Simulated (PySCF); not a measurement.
PySCF was given this input:
```python
from pyscf import gto, scf, mp

mol = gto.M(
    atom='''
B     0.03835502    0.03398175   -0.03634696
H    -1.14157844   -0.19839382   -0.05654116
H     0.19951765   -0.63625243    0.94928073
H     0.75028569    0.66473750   -0.71100478
''',
    basis='sto-3g',
    charge=1,
    spin=1,
    verbose=4,
    cart=True,
)

mf = scf.UHF(mol)
mf.kernel()

pt = mp.MP2(mf)
pt.kernel()
print('E(MP2) = %.10f' % pt.e_tot)
mf.analyze()
```

Problem. Predict the MP2 correlation energy from MP2/STO-3G run with PySCF.

Solution. -0.0292 Eh

Problem. What is the computed SCF-reference <S^2> (MP2/STO-3G)?

Solution. 0.760

Problem. What number of basis functions does MP2/STO-3G give?

Solution. 8

Problem. Give the nuclear repulsion energy at the level MP2/STO-3G.

Solution. 7.4595 Eh

Problem. Predict the SCF-reference HOMO energy from MP2/STO-3G.

Solution. -23.26 eV

Problem. Estimate the total energy that MP2/STO-3G returns for this input.

Solution. -25.6843 Eh

These values belong to the state on which the SCF converged, which isn't shown to be the lowest.
